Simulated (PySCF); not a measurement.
Ga(OH)3(NH3) (GaH₆NO₃), SMILES N.[OH][Ga]([OH])[OH] (of its parts, which are bonded in the computed structure), neutral, multiplicity 1. Atoms are numbered in the order given.

```xyz
11

Ga     0.0000     0.0000     0.1914
O      1.3245     1.2053     0.4537
H      2.0186     0.8567     1.0262
O      0.3815    -1.7497     0.4537
H     -0.2673    -2.1766     1.0262
O     -1.7061     0.5444     0.4537
H     -1.7513     1.3198     1.0262
N      0.0000     0.0000    -1.8862
H     -0.9148     0.2941    -2.2325
H      0.2027    -0.9393    -2.2325
H      0.7121     0.6452    -2.2325
```

Geometry optimised at r2SCAN-D4/def2-SVP. One conformer was computed; it need not be the lowest.

Level of theory: HF/def2-TZVP (PySCF).

Isolated molecule, no solvent.

**Question.** Estimate the frontier levels, gap, dipole moment and polarisability. (The exact figures need the calculation; the answer reports its results.)

**Answer.** 
```
Quantity                                                                                                         Value
---------------------------------------------------------------------------------------------  -----------------------
highest occupied level                                                                                       -12.24 eV
lowest empty level                                                                                             2.64 eV
orbital gap                                                                                                   14.88 eV
dipole moment                                                                                                   3.05 D
quadrupole, principal values (traceless, Buckingham form, about the centre of nuclear charge)  -9.27, -9.27, 18.53 D·Å
mean static polarisability                                                                        39.6 bohr³ (5.86 Å³)
polarisability, principal values                                                                38.6, 40.1, 40.1 bohr³
```
